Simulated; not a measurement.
All-electron atom: Db in [Rn] 5f14 6d3 7s1.5 7p0.5 (fractional occupations, a model configuration).

All-electron calculation, scalar-relativistic Kohn-Sham, PW91, spin-polarised, spherical densities, finite nucleus; open shells are filled with parallel spins first (spin-orbit coupling, left out, can overturn this in heavy ions); Fermi nuclear charge, rms radius 5.96 fm (estimated from 0.836 A^(1/3) + 0.57 fm). Program: a radial shooting solver on a logarithmic mesh with Libxc functionals.

Energy parts (eV):
part                       energy
total                 -1073515.36
kinetic                1351128.52
electron-nucleus      -2798622.38
Hartree                 390470.80
exchange-correlation    -16492.30

Orbitals (lengths in bohr, moments of r in powers of bohr; r(max) is where P^2 peaks; r(90%) holds 90 % of the orbital's charge):
| orbital | occ. | eigenvalue (eV) | r(90%) | r(max) |
|---|---|---|---|---|
| 1s up | 1 | -161639.7 | 0.0208 | 0.006214 |
| 1s down | 1 | -161639.7 | 0.0208 | 0.006214 |
| 2s up | 1 | -31902.08 | 0.0730 | 0.03880 |
| 2s down | 1 | -31902.03 | 0.0730 | 0.03880 |
| 2p up | 3 | -25006.02 | 0.0743 | 0.03476 |
| 2p down | 3 | -25005.97 | 0.0743 | 0.03476 |
| 3s up | 1 | -8385.589 | 0.177 | 0.1112 |
| 3s down | 1 | -8385.577 | 0.177 | 0.1112 |
| 3p up | 3 | -6525.352 | 0.192 | 0.1176 |
| 3p down | 3 | -6525.339 | 0.192 | 0.1176 |
| 3d up | 5 | -5234.672 | 0.181 | 0.09689 |
| 3d down | 5 | -5234.643 | 0.181 | 0.09689 |
| 4s up | 1 | -2299.638 | 0.368 | 0.2463 |
| 4s down | 1 | -2299.599 | 0.368 | 0.2463 |
| 4p up | 3 | -1695.703 | 0.408 | 0.2703 |
| 4p down | 3 | -1695.667 | 0.408 | 0.2703 |
| 4d up | 5 | -1203.809 | 0.431 | 0.2727 |
| 4d down | 5 | -1203.766 | 0.431 | 0.2727 |
| 4f up | 7 | -722.7965 | 0.428 | 0.2316 |
| 4f down | 7 | -722.7572 | 0.428 | 0.2316 |
| 5s up | 1 | -551.5411 | 0.725 | 0.4962 |
| 5s down | 1 | -551.4507 | 0.725 | 0.4962 |
| 5p up | 3 | -354.7641 | 0.836 | 0.5604 |
| 5p down | 3 | -354.6889 | 0.836 | 0.5604 |
| 5d up | 5 | -181.9450 | 0.977 | 0.6208 |
| 5d down | 5 | -181.8675 | 0.976 | 0.6208 |
| 6s up | 1 | -84.7356 | 1.58 | 1.022 |
| 6s down | 1 | -84.1875 | 1.57 | 1.021 |
| 6p up | 3 | -38.1434 | 2.05 | 1.252 |
| 6p down | 3 | -36.9861 | 2.03 | 1.246 |
| 5f up | 7 | -24.3001 | 1.41 | 0.7219 |
| 5f down | 7 | -23.9992 | 1.39 | 0.7213 |
| 7s up | 1 | -7.6986 | 4.45 | 2.607 |
| 7s down | 0.5 | -5.7275 | 4.69 | 2.627 |
| 6d up | 3 | -4.3600 | 3.91 | 1.837 |
| 6d down | 0 | -2.4444 | 4.14 | 1.805 |
| 7p up | 0.5 | -1.9606 | 7.50 | 3.873 |

The highest occupied level is 7p up at -1.961 eV. The configuration is held as typed, so some empty levels lie below it. The electron density at the nucleus is 2.137e+07 e/bohr^3 (large components only). The density falls to 0.001 e/bohr^3 at r = 4.97 bohr.

Time and hardware: the calculation behind this needed 0.47 s of wall time on one thread (processor not recorded).
